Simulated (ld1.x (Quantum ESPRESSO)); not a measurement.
**What the settings do to the PAW potential of neptunium (Np)**

Base potential:

* Element: Np
* Generator: ld1.x (Quantum ESPRESSO) 7.5
* Type: PAW
* Functional: PBE
* Relativity: scalar-relativistic
* Frozen core: [Xe] 4f14 5d10
* Valence charge: 15
* Reference configuration: 5f5 6s2 6p6 6d0 7s2 7p0
* Partial waves: 6s (bound): rcut 1.85, rcutus 1.95 bohr; 7s (bound): rcut 1.85, rcutus 1.95 bohr; 6p (bound): rcut 2.65, rcutus 2.90 bohr; 7p (bound, empty): rcut 2.65, rcutus 2.90 bohr; 6d (bound, empty): rcut 3.15, rcutus 3.70 bohr; 6d channel at 4.15 Ry: rcut 3.15, rcutus 3.70 bohr; 5f (bound): rcut 1.40, rcutus 1.75 bohr; 5f channel at 0.85 Ry: rcut 1.40, rcutus 1.75 bohr
* Local potential: all-electron potential smoothed inside 3.05 bohr (lloc = -2)
* Core correction: a·sin(br)/r model core, default radius (ld1.x builds one for every PAW set, though the input has nlcc=.false.)
* Augmentation charge: BESSEL, radius 1.50 bohr

Cutoffs, loose and tight: the cutoffs (Ry, on a coarse ladder) from which the occupation-weighted sum of valence levels, in a spherical-Bessel basis at the reference potential, stays within 10 and 1 mRy of its value at 400 Ry. They do not see the model core or the augmentation charge, which bear on the density cutoff. Test errors are all-electron minus pseudo excitation energies from the reference, over the configurations 5f4 6s2 6p6 6d1 7s2 7p0; 5f4 6s2 6p6 6d1 7s1 7p0; 5f4 6s2 6p6 6d1 7s0 7p0; 5f4 6s2 6p6 6d0 7s2 7p1; 5f4 6s2 6p6 6d1 7s1.5 7p0; 5f4 6s2 6p6 6d1 7s1 7p1; 5f4 6s2 6p6 6d2 7s0 7p0. A dash means not determined; rows that change the core or the reference have their own tests. The largest error is taken over the tests solved by every variant that gives reliable tests at all: 5f4 6s2 6p6 6d1 7s0 7p0; 5f4 6s2 6p6 6d1 7s1 7p0; 5f4 6s2 6p6 6d1 7s2 7p0.

A true bound ghost makes a file unfit for plane-wave use even where its test errors are small: the radial tests pick states by their node count and pass the ghost by.

Cutoffs are not given where the Bessel-basis levels miss the radial ones by over 6 mRy, ghosts where they miss by over 20 mRy; a channel whose overlap is not positive is not tested.

The default core radius of the base comes out at 1.07 bohr.

A file whose overlap is not positive is unfit for use, and its test errors describe a broken file.

| change | outcome | cutoff, loose | cutoff, tight | bound ghosts | largest test error (meV) |
| --- | --- | --- | --- | --- | --- |
| base | generated | 45 Ry | 70 Ry | none | +55 |
| augmentation BESSEL, radius 1.10 bohr | generated | 45 Ry | 70 Ry | none | test run stopped at test 1 of 7 (negative rho) |
| functional PW91 | generated | 45 Ry | 70 Ry | none | +55 |
| local potential all-electron potential smoothed inside 1.55 bohr (lloc = -1) | generated, overlap not positive | – | – | s (p not tested, overlap not positive) | test run stopped at test 1 of 7 (negative rho) |
| all radii but the core radius scaled by about 1.04 (s 2.04, p 3.02, d 3.86, f 1.82 bohr, rcut 1.92/2.76/3.28/1.46); local potential all-electron potential smoothed inside 3.18 bohr (lloc = -2); augmentation BESSEL, radius 1.56 bohr | generated | 45 Ry | 70 Ry | none | +54 |
| core correction a·sin(br)/r model core inside 1.84 bohr | generated | 45 Ry | 70 Ry | none | +59 |
| reference 5f4 6s2 6p6 6d1 7s2 7p0 | generated | 45 Ry | 70 Ry | none | -51 |
| waves 6p (bound): rcut 1.68, rcutus 1.78 bohr; 7p (bound): rcut 1.68, rcutus 1.78 bohr | generated | 45 Ry | 80 Ry | none | -23 |

Timing: 8 timed runs behind this took 2 to 13 s of wall time each (median 4.1 s), on one thread (processor not recorded).
